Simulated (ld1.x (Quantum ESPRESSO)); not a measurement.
**Configuration tests for cobalt (ultrasoft)**

| Quantity | Value |
| --- | --- |
| Element | Co (Z = 27) |
| Generator | ld1.x (Quantum ESPRESSO) 7.5 |
| Type | ultrasoft |
| Functional | LDA (PZ) |
| Relativity | scalar-relativistic |
| Frozen core | [Ne] |
| Valence charge | 17 |
| Reference configuration | 3s2 3p6 3d7 4s1.75 4p0.25 |
| Partial waves | 3s (bound): rcut 1.30, rcutus 1.60 bohr; 4s (bound): rcut 1.30, rcutus 1.60 bohr; 3p (bound): rcut 1.30, rcutus 1.65 bohr; 4p (bound): rcut 1.30, rcutus 1.65 bohr; 3d (bound): rcut 0.80, rcutus 0.95 bohr; 3d channel at 0.05 Ry: rcut 0.80, rcutus 0.95 bohr |
| Local potential | all-electron potential smoothed inside 1.00 bohr (lloc = -1) |
| Core correction | none |
| Augmentation charge | built from norm-conserving waves at rcut, not smoothed further |

Energies are relative to the spin-unpolarised reference configuration 3s2 3p6 3d7 4s1.75 4p0.25; without spin polarisation the order of configurations can differ from experiment. Spin-polarised rows fill each open shell by Hund’s rule, majority spin first.

Its overlap operator is not positive definite in a basis up to 400 Ry (lowest eigenvalue s -0.17, p -2.96), so the file is unfit for use: the generalised eigenproblem breaks down once the basis is large enough, and its test numbers describe a broken file.

| valence configuration | charge | ΔE all-electron (eV) | error AE − PS (meV) |
| --- | --- | --- | --- |
| 3s2 3p6 3d7 4s2 4p0 | 0 | -1.080 | -313 |
| 3s2 3p6 3d7 4s1 4p0 | +1 | 8.216 | +1258 |
| 3s2 3p6 3d7 4s0 4p0 | +2 | 25.301 | +4141 |
| 3s2 3p6 3d7 4s1 4p1 | 0 | 3.349 | +1000 |
| 3s2 3p6 3d5 4s0 4p0 | +4 | 117.141 | +3276 |
| 3s2 3p6 3d7.5 4s1.5 4p0 | 0 | -2.060 | +1215 |
| 3s2 3p6 3d6 4s2 4p0 | +1 | 14.380 | -3175 |
| 3s2 3p6 3d7 4s1.75 4p0.25 (spin-polarised) | 0 | -2.110 | +246 |
| 3s2 3p6 3d7 4s2 4p0 (spin-polarised) | 0 | -3.063 | -25 |

Levels in the configuration 3s2 3p6 3d7 4s0 4p0:

```tsv
level	all-electron (eV)	pseudo (eV)
3s	-121.032	-121.003
3p	-84.690	-84.651
3d	-27.392	-27.383
```

These tests converged, but a pseudo level misses the all-electron one widely, so the file describes the atom poorly there or has found another state: 3s2 3p6 3d7 4s2 4p0: 3d by 2.5 eV; 3s2 3p6 3d7 4s1 4p0: 4s by 2.2 eV; 3s2 3p6 3d7 4s0 4p0: empty 4s by 3.7 eV; 3s2 3p6 3d7 4s1 4p1: 4s by 1.4 eV; 3s2 3p6 3d5 4s0 4p0: empty 4s by 7.2 eV (a node warning on the way); 3s2 3p6 3d7.5 4s1.5 4p0: 3d by 1.6 eV; 3s2 3p6 3d6 4s2 4p0: 3d by 3.3 eV (a node warning on the way).

A Bessel basis up to 400 Ry misses an occupied level by 0.14 Ry, so cutoffs and ghosts were not judged.  The potential misses its own reference levels by up to 2.4 eV, so it is not fit for use.

The run behind this took 2.4 s of wall time on one thread (processor not recorded).
